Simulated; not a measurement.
Consider the formal exchange of groups at the Se–Si bond: `P[SiH2][SeH]` + `[CH3][Al]([OH])[F]` → `[OH][Al]([F])[CH2][SeH]` + `[SiH3]P`.

Computed with an electronic-structure code on PBE0-D4/def2-TZVP structures; ΔE is electronic, products minus reactants. CCSD(T)/CBS adds triple-zeta CCSD(T) − MP2 to the extrapolated MP2 energy (def2 sets, frozen cores). This one scheme is used for every species. Functionals use def2-TZVPP. For Se outer-core shells are correlated without core-valence functions, which leaves a few kJ/mol of doubt a bond. Scalar relativity is left out up to krypton. Each species was taken in one conformer, which may not be the lowest. Close contacts that the SMILES don't draw, and that count in the energies: Se···Al 2.74 Å in `[OH][Al]([F])[CH2][SeH]`.

```csv
level,ΔE (kJ/mol)
BHLYP-D4,111.6
CCSD(T)/def2-SVP,99.9
SCS-MP2/def2-TZVPP,103.2
CCSD/CBS(def2),110.2
```

**Question.** What does CCSD(T)/CBS give? (Estimate.)

**Answer.** The calculation gave: +108.3 kJ/mol. The listed levels differ from it by 3.3, -8.4, -5.1, 1.9 kJ/mol.

Largest T1 diagnostic among the species: 0.013.

In def2-TZVPP, CCSD(T) changes the Hartree–Fock value by −10.1 kJ/mol (the triples alone add −1.9 kJ/mol) and MP2 changes it by −5.0 kJ/mol. At CCSD(T), def2-SVP lies −8.3 kJ/mol from the extrapolated value and def2-TZVPP −6.5 kJ/mol. Leaving LDA and LC-ωPBE aside and taking each functional with its dispersion term where it has one, the values, not all of them listed here, spread over 7.3 kJ/mol, from revPBE-D4 to BHLYP-D4.

CCSD(T)/CBS has its own doubt, a few kJ/mol and more with outer-core shells, so smaller differences from it don't rank the levels.

Wall-clock times of runs on species here (7 to 9 atoms): revPBE-D4/def2-TZVPP single point (4 runs), 1.2 to 2.9 s each; PBE0-D4/def2-TZVPP single point (4 runs), 1.8 to 4.5 s each; BHLYP-D4/def2-TZVPP single point (4 runs), 1.8 to 6.5 s each; PBE0-D4/def2-TZVP vibrational analysis (4 runs), 60 s to 2.6 min each. They ran on 2 to 4 threads of Arm Neoverse V1 (where recorded). Some hosts were shared with other jobs. The program was a development build.
